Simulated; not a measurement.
A set of 12 reactions (ligand exchange), with CCSD(T)/CBS values in kJ/mol:

| reaction | ΔE |
| --- | --- |
| `CC[CH2][SnH3]` + `O=CO` → `O=C[O][SnH3]` + `CCC` | -70.7 |
| `B[SiH2]N` + `C=N` → `B[SiH2]N=C` + NH₃ | 7.0 |
| `[NH2][Al]([F])[O][SiH3]` + H₂S → `[NH2][Al]([SH])[O][SiH3]` + H–F | 70.4 |
| `FC[SiH2][SiH3]` + `[AlH2][NH][SiH3]` → `[AlH2][N]([SiH3])[SiH3]` + `FC[SiH3]` | -52.0 |
| `O=CO[SiH2]F` + `CN[SiH](O)O` → `CN([SiH2]F)[SiH](O)O` + `O=CO` | 19.6 |
| `Cl[SiH2]S[SiH](Cl)Cl` + `BNC` → `BN(C)[SiH2]Cl` + `S[SiH](Cl)Cl` | 15.7 |
| `[CH3][AlH][SiH2]Cl` + HCl → `[CH3][AlH][Cl]` + `[SiH3]Cl` | -171.4 |
| `[Cl][Al]([Cl])[I]` + CH₃NH₂ → `C[NH][Al]([Cl])[Cl]` + HI | 52.5 |
| `C[Se][SiH2]Cl` + `C[SeH]` → `C[Se][SiH2][Se]C` + HCl | 29.9 |
| `C[SiH2]N[SiH3]` + `OC(F)F` → `C[SiH2]OC(F)F` + `N[SiH3]` | -25.5 |
| `[OH][Al]([F])[CH2][SeH]` + NH₃ → `[NH2][Al]([OH])[F]` + `C[SeH]` | -71.6 |
| `Cl[BH][ZnH]` + CH₃OH → `CO[BH][ZnH]` + HCl | -47.3 |

Isolated molecules relaxed with PBE0-D4/def2-TZVP; ΔE leaves out vibrations. CBS: MP2 limit from def2 TZ/QZ plus the TZ coupled-cluster correction, frozen cores. This one scheme is used for every species. DFT in def2-TZVPP. def2 core potentials past Kr. For I, Se, Sn outer-core shells are correlated without core-valence functions, which leaves a few kJ/mol of doubt a bond. Scalar relativity is left out up to krypton. Each species was taken in one conformer, which may not be the lowest. Close contacts that the SMILES don't draw, and that count in the energies: Se···Al 2.74 Å in `[OH][Al]([F])[CH2][SeH]`.

Q: Give the mean, mean absolute and largest difference (level minus CCSD(T)/CBS, kJ/mol) for: PBE-D4, r2SCAN-D4, ωB97X-V, ωB97M-V, PBE, PBE0, HF/def2-TZVPP, MP2/def2-TZVPP, SCS-MP2/def2-TZVPP, CCSD/def2-TZVPP, SCS-MP2/def2-QZVPP, HF/CBS(def2), MP2/CBS(def2), CCSD/CBS(def2). (An estimate is asked.)

A: the program gave:
```tsv
level	mean	mean absolute	largest
PBE-D4	3.7	8.0	20.0
r2SCAN-D4	0.5	3.4	8.6
ωB97X-V	0.2	2.8	6.7
ωB97M-V	-0.6	2.6	6.5
PBE	4.6	6.1	23.9
PBE0	3.9	4.8	17.3
HF/def2-TZVPP	-1.1	12.1	-24.4
MP2/def2-TZVPP	-1.6	2.9	-8.9
SCS-MP2/def2-TZVPP	-1.8	4.2	-8.8
CCSD/def2-TZVPP	-0.4	3.4	-8.1
SCS-MP2/def2-QZVPP	-1.6	3.8	-10.4
HF/CBS(def2)	-1.5	13.1	-26.2
MP2/CBS(def2)	-1.1	3.6	-10.9
CCSD/CBS(def2)	0.2	2.0	-4.7
```

The largest T1 diagnostic in the set is 0.017, for `O=C[O][SnH3]` (customary mark 0.02).

CCSD(T)/CBS is a level of theory with its own doubt, and the functionals carry their triple-zeta basis error, so these figures describe this set and don't rank the functionals.

Wall times of runs on species here (2 to 15 atoms): PBE-D4/def2-TZVPP single point (43 runs), 0.2 to 9.5 s each on 2 to 4 threads, plus one NVIDIA H100 GPU for 3 of the runs; B97M-V/def2-TZVPP single point (36 runs), 0.45 to 20 s each on 2 to 4 threads; CCSD(T)/def2-QZVPP single point (10 runs), 0.75 s to 8 min each on 2 to 4 threads; PBE0-D4/def2-TZVP vibrational analysis (36 runs), 1.2 s to 5.8 min each on 2 to 4 threads. They ran on various AMD EPYC, Arm Neoverse and Intel Xeon processors (where recorded). Some hosts and some GPUs were shared, and the program was a development build.
